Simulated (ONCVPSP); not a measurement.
PBE ONCV dataset for H, scalar-relativistic all-electron reference.

The input file (ONCVPSP 4.0.1):

```
# ATOM AND REFERENCE CONFIGURATION
# atsym  z   nc   nv     iexc    psfile
  H 1.00    0    1        4      upf
#
#   n    l    f
    1    0    1.00
#
# PSEUDOPOTENTIAL AND OPTIMIZATION
# lmax
    0
#
#   l,   rc,      ep,       ncon, nbas, qcut
    0    0.75    0.00    4    8    7.80
#
# LOCAL POTENTIAL
# lloc, lpopt,  rc(5),   dvloc0
    0    5    0.75    0.00
#
# VANDERBILT-KLEINMAN-BYLANDER PROJECTORs
# l, nproj, debl
    0    0    3.80
#
# MODEL CORE CHARGE
# icmod, fcfact, rcfact
    0    0.00    0.00
#
# LOG DERIVATIVE ANALYSIS
# epsh1, epsh2, depsh
   -2.00    5.00    0.02
#
# OUTPUT GRID
# rlmax, drl
    6.00    0.01
#
# TEST CONFIGURATIONS
# ncnf
    1
# nvcnf
#   n    l    f
    1
    1    0    0.50
#
```

Command:

```bash
oncvpsp.x < H.dat > H.out
```

Resulting log (shortened: citation, most of the input echo, consistency checks and plot data are left out):

```
ONCVPSP  (Optimized Norm-Conservinng Vanderbilt PSeudopotential)
scalar-relativistic version 4.0.1

#   n    l    f        energy (Ha)
    1    0    1.00    -2.3860194E-01

Reference configufation results
  iterations    22
  all-electron total energy (Ha)   -4.58934602D-01

Begin loop to  construct optimized pseudo wave functions
and semi-local pseudopoentials for all angular momenta

Calculating optimized projector #   1

 for l=   0

    Fraction of norm inside rc  0.174737
    Optimizing pswf for qcut=   7.79 a_B^-1,  ecut=  30.36 Ha
    Residual kinetic energy error=  3.40D-04 Ha

    Energy error per electron        Cutoff
         Ha          eV             Ha
         0.01000     0.27211       10.34
         0.00100     0.02721       23.49
         0.00010     0.00272       69.29
         0.00001     0.00027      277.60

Construct Vanderbilt / Kleinmman-Bylander projectors

Pseudoatom total energy   -0.458830

Diagnostic tests using Vanderbilt-Kleinman-Bylander pseudopotentials
  1 or more projectors used as specified by nproj input data

   l    rcore       rmatch      e in        delta e   norm test  slope test

   0   0.7525286   0.7753770  -0.2386019  -0.0000030   0.9999979   0.9999907

 Testing for bound ghosts
   n   l    E NL Schr. Eq   E Basis Diag.   E Cutoff

 Testing for highly-localized positive-energy ghosts
       l    <radius>/rc     E Basis Diag.   E Cutoff

Test configuration 0

   n   l     f        eae           eps        diff
   1   0  1.0000   -0.23860194   -0.23860499   -3.05D-06

    Total energies and differences
      AE_ref= -4.58934602D-01  AE_tst= -4.58934602D-01  dif=  0.00D+00
      PS_ref= -4.58829736D-01  PS_tst= -4.58829736D-01  dif=  9.60D-15
      PSP excitation error= -9.60D-15

Test configuration 1

   n   l     f        eae           eps        diff
   1   0  0.5000   -0.46601318   -0.46595708    5.61D-05

    Total energies and differences
      AE_ref= -4.58934602D-01  AE_tst= -2.83946893D-01  dif=  1.75D-01
      PS_ref= -4.58829736D-01  PS_tst= -2.83850019D-01  dif=  1.75D-01
      PSP excitation error=  7.99D-06
```

The run took about 0.68 s on one core of a shared server CPU.
